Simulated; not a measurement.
`C#C[SiH](F)F` + `C=C=N` → `C=C=N[SiH](F)F` + acetylene  (ligand exchange at the Si–C bond)

Calculated with an electronic-structure code (gas phase, PBE0-D4/def2-TZVP geometries, no zero-point term in ΔE). CCSD(T)/CBS adds triple-zeta CCSD(T) − MP2 to the extrapolated MP2 energy (def2 sets, frozen cores). This one scheme is used for every species. Functionals use def2-TZVPP. Each species was taken in one conformer, which may not be the lowest.

| level | ΔE (kJ/mol) |
| --- | --- |
| PBE-D4 | -29.8 |
| r2SCANh-D4 | -36.9 |
| CCSD/def2-SVP | -30.3 |
| CCSD(T)/def2-TZVPP | -34.1 |

What does CCSD(T)/CBS give? (Best estimate.)

The program gave: -35.8 kJ/mol. The listed levels differ from it by 6.0, -1.1, 5.5, 1.7 kJ/mol.

Largest T1 diagnostic among the species: 0.015.

Leaving LDA and LC-ωPBE aside and taking each functional with its dispersion term where it has one, the values, not all of them listed here, spread over 12.9 kJ/mol, from BHLYP-D4 to revPBE-D4. LDA lies −6.8 kJ/mol from PBE without D4. From PBE to PBE0 (25 % exact exchange), in def2-TZVPP and without D4, ΔE moves by −4.8 kJ/mol. In def2-TZVPP, CCSD(T) changes the Hartree–Fock value by +11.2 kJ/mol (the triples alone add +1.4 kJ/mol) and MP2 changes it by +7.8 kJ/mol.

CCSD(T)/CBS has its own doubt, a few kJ/mol and more with outer-core shells, so smaller differences from it don't rank the levels.

Wall-clock times of runs on species here (4 to 9 atoms): revPBE-D4/def2-TZVPP single point (4 runs), 0.3 to 2 s each; PBE0-D4/def2-TZVP vibrational analysis (4 runs), 6 to 80 s each. They ran on 2 to 4 threads of Arm Neoverse V2 (where recorded). Some hosts were shared, and the program was a development build.
